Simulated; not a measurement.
Results of a calculation; reference values are marked as such.
Species: the lutetium ion Lu58+. Configuration: [Ne] 3s2 3p1.

Code: a radial shooting solver on a logarithmic mesh with Libxc functionals. Model: Dirac Kohn-Sham, PBE, spin-unpolarised, spherical densities, finite nucleus; open shells fill j = l - 1/2 first; Fermi nuclear charge, rms radius 5.37 fm.

Energy parts (hartree):
total: -10799.4836
kinetic: 12370.2682
electron-nucleus: -24009.1310
Hartree: 983.1641
exchange-correlation: -143.7849

Orbitals (lengths in bohr, moments of r in powers of bohr; r(max) is where P^2 peaks):
orbital	occ.	eigenvalue (hartree)	<r^4>	r(max)
1s1/2	2	-2492.111	7.053e-07	0.01213
2s1/2	2	-557.7727	0.0001003	0.06902
2p1/2	2	-542.1718	0.00006026	0.05151
2p3/2	4	-499.8751	0.00008370	0.05790
3s1/2	2	-226.7863	0.002685	0.1847
3p1/2	1	-221.1842	0.002248	0.1718
3p3/2	0	-209.9053	0.002775	0.1830
3d3/2	0	-202.5645	0.001623	0.1400
3d5/2	0	-199.8516	0.001733	0.1431
4s1/2	0	-121.5886	0.02894	0.3643

The highest occupied level is 3p1/2 at -6018.7 eV. For comparison, the ionisation energy in NIST's Atomic Spectra Database is 6070 eV (theoretical). In exact Kohn-Sham theory the highest level is minus the ionisation energy, but local and semilocal functionals leave it too shallow, through self-interaction and a potential that decays too fast; potentials with the right tail come closer. The electron density at the nucleus is 1.113e+06 e/bohr^3. The density falls to 0.001 e/bohr^3 at r = 0.55 bohr.

Beside tabulated values, note that spin-unpolarised runs miss the spin-polarisation part of the exchange energy of open shells.

Timing: the calculation behind this took 0.06 s of wall time on one thread (processor not recorded).
